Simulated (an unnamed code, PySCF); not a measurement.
Gas-phase reaction R1 → P1 + P2, each structure at its B3LYP-D3(BJ)/def2-TZVP stationary point, reached from a drawn start (curvature not checked).
R1, H9NOSi2 (SMILES O.[SiH3]N[SiH3]) (charge 0, multiplicity 1):
| atom | x (Å) | y (Å) | z (Å) |
|---|---|---|---|
| Si | 1.3650 | -0.9416 | 0.4414 |
| N | 0.1567 | -0.3206 | -0.6513 |
| Si | -1.5708 | -0.4908 | -0.4891 |
| H | 2.6586 | -0.2961 | 0.1332 |
| H | 0.9222 | -0.6098 | 1.8134 |
| H | 1.5338 | -2.4131 | 0.3486 |
| H | 0.4766 | -0.2086 | -1.6062 |
| H | -2.0522 | -1.8620 | -0.7901 |
| H | -2.2289 | 0.4560 | -1.4142 |
| H | -1.9084 | -0.1774 | 0.9167 |
| O | 0.3248 | 2.6116 | 0.2402 |
| H | 0.2925 | 1.7026 | -0.0968 |
| H | 0.0302 | 2.5499 | 1.1543 |
P1: H4OSi (SMILES O[SiH3]), charge 0, multiplicity 1.
P2: H5NSi (SMILES N[SiH3]), charge 0, multiplicity 1.

P less R. No zero-point or thermal terms. One arrangement of each flexible species, with no search for the lowest. No counterpoise correction.

The values were computed with the unnamed code (Gaussian orbitals); PySCF for the D3/D4 terms. Each number belongs to the level named beside it.

Question: One of these levels gives -0.95 kcal/mol for the reaction energy. Name it.
A) B3LYP/def2-TZVPPD
B) PBE0/def2-TZVPPD
C) PBE/def2-TZVPPD
D) PBE-D4/def2-TZVPPD

Answer: D, PBE-D4/def2-TZVPPD. The others give -3.39 (PBE/def2-TZVPPD), -6.49 (B3LYP/def2-TZVPPD), -3.90 (PBE0/def2-TZVPPD)

The unnamed code is an electronic-structure program.
